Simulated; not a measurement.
The numbers below are computed, except where a source is named.
Os, configuration [Xe] 4f14 5d4 6s2 7s2 (not the ground configuration).

Code: a radial shooting solver on a logarithmic mesh with Libxc functionals. Model: Dirac Kohn-Sham, B86b exchange with PBE correlation, spin-unpolarised, spherical densities, point nucleus; open shells fill j = l - 1/2 first.

Energy parts (Ry):
total: -34564.7310
kinetic: 39250.8266
electron-nucleus: -86545.3352
Hartree: 13412.9204
exchange-correlation: -683.1428

Orbitals (lengths in bohr, moments of r in powers of bohr; <r^-3> diverges for s and p1/2):
orbital,occ.,eigenvalue (Ry),<r^-3>,small-component weight
1s1/2,2,-5423.497,-,8.27e-02
2s1/2,2,-944.7158,-,1.88e-02
2p1/2,2,-904.3845,-,1.89e-02
2p3/2,4,-791.8096,17910,1.69e-02
3s1/2,2,-220.6450,-,6.23e-03
3p1/2,2,-202.6375,-,6.17e-03
3p3/2,4,-178.0865,4098,5.61e-03
3d3/2,4,-147.9887,711.5,5.50e-03
3d5/2,6,-142.6721,599.2,5.34e-03
4s1/2,2,-47.39928,-,2.07e-03
4p1/2,2,-39.84676,-,1.98e-03
4p3/2,4,-34.08151,963.8,1.77e-03
4d3/2,4,-21.70684,148.0,1.57e-03
4d5/2,6,-20.63926,121.9,1.51e-03
5s1/2,2,-7.75250,-,4.91e-04
5p1/2,2,-5.41159,-,4.14e-04
4f5/2,6,-4.98071,23.62,1.12e-03
4f7/2,8,-4.77435,22.49,1.10e-03
5p3/2,4,-4.49478,151.0,3.55e-04
5d3/2,4,-1.39586,13.26,1.97e-04
5d5/2,0,-1.30279,10.67,1.85e-04
6s1/2,2,-1.05571,-,8.28e-05
6p1/2,0,-0.58143,-,5.58e-05
6p3/2,0,-0.48324,15.99,4.66e-05
7s1/2,2,-0.17732,-,1.26e-05
6d3/2,0,-0.08548,0.5168,1.09e-05
6d5/2,0,-0.08183,0.4268,1.05e-05

The highest occupied level is 7s1/2 at -2.413 eV. The configuration is held as typed, so some empty levels lie below it. The density falls to 0.001 e/bohr^3 at r = 5.89 bohr. Summed over all electrons, <r^2> = 147.0 bohr^2, which gives a Langevin (diamagnetic) susceptibility term of -116 x 10^-6 cm^3/mol.

The run behind this took 0.31 s (wall time) on one thread (processor not recorded).
